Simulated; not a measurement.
Species: the germanium ion Ge2+. Configuration: [Ne] 3s2 3p5.75 3d10 4s2 4p0.25 (fractional occupations, a model configuration). Method: Dirac Kohn-Sham, HCTH/407, spin-unpolarised, spherical densities, finite nucleus; open shells fill j = l - 1/2 first; Fermi nuclear charge, rms radius 4.0742 fm; computed with a radial shooting solver on a logarithmic mesh with Libxc functionals.

Spin-orbit splittings of the eigenvalues, e(l+1/2) - e(l-1/2), with zeta = 2 splitting/(2l+1) and mean radii in bohr:

shell  occ.  splitting (eV)  zeta (eV)  <r> j=l-1/2  <r> j=l+1/2
2p        6           31.91      21.27       0.1811       0.1847
3p     5.75           4.314      2.876       0.6365       0.6469
3d       10          0.6062     0.2425       0.7140       0.7188
4p     0.25          0.3185     0.2124        2.282        2.313
4d        0         0.02245   0.008981        3.593        3.602

The run behind this took 0.13 s of wall time on one thread of Arm Neoverse V2. The host was shared with other jobs, which can slow a run.
